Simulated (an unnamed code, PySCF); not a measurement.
silylmethoxysilane (CH8OSi2), SMILES [SiH3]CO[SiH3]. Atoms are numbered in the order given.

```xyz
12

Si     1.6533     0.9628    -0.6057
C      0.7478    -0.6919    -0.3248
O     -0.6589    -0.5117    -0.4520
Si    -1.7178    -0.3920     0.8318
H      3.1271     0.7619    -0.4654
H      1.3496     1.4759    -1.9706
H      1.1922     1.9570     0.4051
H      1.0758    -1.4264    -1.0818
H      1.0274    -1.1218     0.6580
H     -1.4365     0.8165     1.6646
H     -3.0787    -0.2997     0.2461
H     -1.6071    -1.5955     1.7122
```

Geometry: B3LYP-D3(BJ)/def2-SVP. Other conformers were not sampled.

Two levels are set side by side: PBE-D3(BJ)/def2-SVP (unnamed code) and B3LYP-D3(BJ)/def2-SVP (unnamed code). Each level has its own optimised geometry; the coordinates shown are those of the second. Frequencies come from the Hessian of PySCF at each geometry. Differences are taken from unrounded values.

| quantity | B3LYP-D3(BJ) |
|---|---|
| mean bond length (Å) | 1.469 |
| bond Si1–C2 (Å) | 1.907 |
| bond C2–O3 (Å) | 1.424 |
| bond O3–Si4 (Å) | 1.668 |
| bond Si1–H5 (Å) | 1.494 |
| bond Si1–H6 (Å) | 1.489 |
| bond Si1–H7 (Å) | 1.491 |
| bond C2–H8 (Å) | 1.105 |
| bond C2–H9 (Å) | 1.109 |
| bond Si4–H10 (Å) | 1.494 |
| bond Si4–H11 (Å) | 1.484 |
| bond Si4–H12 (Å) | 1.495 |
| highest harmonic wavenumber (cm⁻¹) | 3054 |
| mean harmonic wavenumber (cm⁻¹) | 1196 |
| zero-point energy (kcal/mol) | 51.29 |

### Question
What does PBE-D3(BJ) give, and how far is it from B3LYP-D3(BJ)? (The exact figures need the calculation; the answer reports its results.)

### Answer

```tsv
quantity	PBE-D3(BJ)	PBE-D3(BJ) minus B3LYP-D3(BJ)
mean bond length (Å)	1.481	0.011
bond Si1–C2 (Å)	1.916	0.009
bond C2–O3 (Å)	1.428	0.004
bond O3–Si4 (Å)	1.684	0.015
bond Si1–H5 (Å)	1.507	0.013
bond Si1–H6 (Å)	1.502	0.013
bond Si1–H7 (Å)	1.504	0.013
bond C2–H8 (Å)	1.113	0.009
bond C2–H9 (Å)	1.118	0.009
bond Si4–H10 (Å)	1.508	0.014
bond Si4–H11 (Å)	1.497	0.013
bond Si4–H12 (Å)	1.509	0.014
highest harmonic wavenumber (cm⁻¹)	2990	-65
mean harmonic wavenumber (cm⁻¹)	1158	-38
zero-point energy (kcal/mol)	49.67	-1.62
```

GGA bonds tend to be longer and softer than those of functionals with exact exchange. Differences between two approximate levels are no errors against the true value.
